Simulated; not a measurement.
## Which method gave which barrier?

Saddle point of C₂H₉NSi, singlet (C₂H₉NSi (CN[SiH2]C) → CH₄Si ([CH3][SiH]) + CH₅N ([CH3][NH2]) (still joined by a long Si–N bond); bonds formed: N2–H4; bonds broken: Si1–H4; bonds weakened to dative contacts: Si1–N2), PBE0-D4/def2-TZVP structure:

Si1  (-0.529, 0.273, 0.951)
N2  (0.826, 0.072, -0.353)
C3  (1.755, -1.020, -0.183)
H4  (0.922, 0.946, 0.696)
H5  (-0.927, -1.138, 1.302)
C6  (-1.953, 0.999, -0.043)
H7  (0.657, 0.348, -1.313)
H8  (1.315, -1.984, -0.468)
H9  (2.676, -0.865, -0.749)
H10  (2.017, -1.087, 0.880)
H11  (-1.685, 1.973, -0.460)
H12  (-2.825, 1.150, 0.599)
H13  (-2.248, 0.333, -0.860)
(Å)

Basis: def2-TZVPP, with def2-QZVPP for the basis limit; cores frozen in the correlated methods. Extrapolation: Hartree–Fock as exp(−7.88 √X), correlation as X^−2.97. Four methods, as single points on the PBE0-D4 structures, gave these electronic barriers from the start structure: 2.553, 2.952, 3.167, 3.941 eV.

Task: The methods were, in alphabetical order, CCSD(T), HF, r2SCAN-D4, SPW92. Which gave which? (Judge from chemistry; the calculation decides.)

Result: Computed: SPW92 2.553; r2SCAN-D4 2.952; CCSD(T) 3.167; HF 3.941 eV. For comparison, CCSD(T) at an estimated basis limit (MP2 extrapolated from triple and quadruple zeta, plus CCSD(T) − MP2 in triple zeta) gives 3.161 eV.

The T1 diagnostic stays at or below 0.012. The restricted Hartree–Fock reference is unstable towards an unrestricted one at one or more of these structures.

Losses and insertions of silylenes and their heavier kin drive the gas-phase chemistry of silicon and germanium vapour deposition.

Labels in which every atom is bracketed show which atoms are joined, not bond orders.

For scale, one of the runs: CCSD(T)/def2-TZVPP, 261 basis functions, launched by `dft run in.yaml --threads 4 --pin off --events-out ev --progress --plain --max-ram 9574MiB`. Hardware: 4 CPU threads of an Arm Neoverse V2, shared host. Wall time 2.2 min; peak host memory 6.2 GiB.
